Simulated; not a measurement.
Rg, 111 electrons, occupied as [Rn] 5f14 6d10 7p1 (a chosen configuration; the ground configuration is not known). Method: scalar-relativistic Kohn-Sham, LDA (Slater exchange, Perdew-Wang correlation), spin-polarised, spherical densities, finite nucleus; open shells are filled with parallel spins first (spin-orbit coupling, left out, can overturn this in heavy ions); Fermi nuclear charge, rms radius 6.05 fm (estimated from 0.836 A^(1/3) + 0.57 fm); computed with a radial shooting solver on a logarithmic mesh with Libxc functionals. Some entries of the table are withheld. Estimate them.

orbital,occ.,eigenvalue (eV),<1/r> (bohr^-1)
1s up,1,-187348.0,182.5
1s down,1,-187348.0,182.5
2s up,1,-37962.42,43.11
2s down,1,-37962.42,43.11
2p up,3,-28729.52,30.98
2p down,3,-28729.52,30.98
3s up,1,-10142.90,15.40
3s down,1,-10142.89,15.40
3p up,3,-7676.446,12.12
3p down,3,-7676.445,12.12
3d up,5,-6145.877,10.92
3d down,5,-6145.877,10.92
4s up,1,-2875.753,6.738
4s down,1,-2875.752,6.738
4p up,3,-2077.272,5.499
4p down,3,-2077.270,5.499
4d up,5,-1495.165,4.922
4d down,5,-1495.163,4.922
4f up,7,-950.0580,4.565
4f down,7,-950.0564,4.565
5s up,1,-735.4375,3.193
5s down,1,-735.4350,3.193
5p up,3,-469.6623,2.616
5p down,3,-469.6594,2.616
5d up,5,-258.7084,2.229
5d down,5,-258.7043,2.229
6s up,1,-128.8100,1.437
6s down,1,-128.8054,1.437
5f up,7,-65.7675,1.780
5f down,7,-65.7626,1.780
6p up,3,-58.9396,1.099
6p down,3,-58.9362,1.099
7s up,0,(1),0.5042
7s down,0,(2),0.5092
6d up,5,-8.9402,(3)
6d down,5,-8.8295,(4)
7p up,1,-2.3204,0.2893
7p down,0,-1.8416,0.2857

Answer. 
(1) 7s up eigenvalue (eV): -10.6412
(2) 7s down eigenvalue (eV): -10.3462
(3) 6d up <1/r> (bohr^-1): 0.7121
(4) 6d down <1/r> (bohr^-1): 0.7168

Cost: the calculation behind this needed 0.5 s on one thread of Arm Neoverse N1. The host was shared with other jobs.
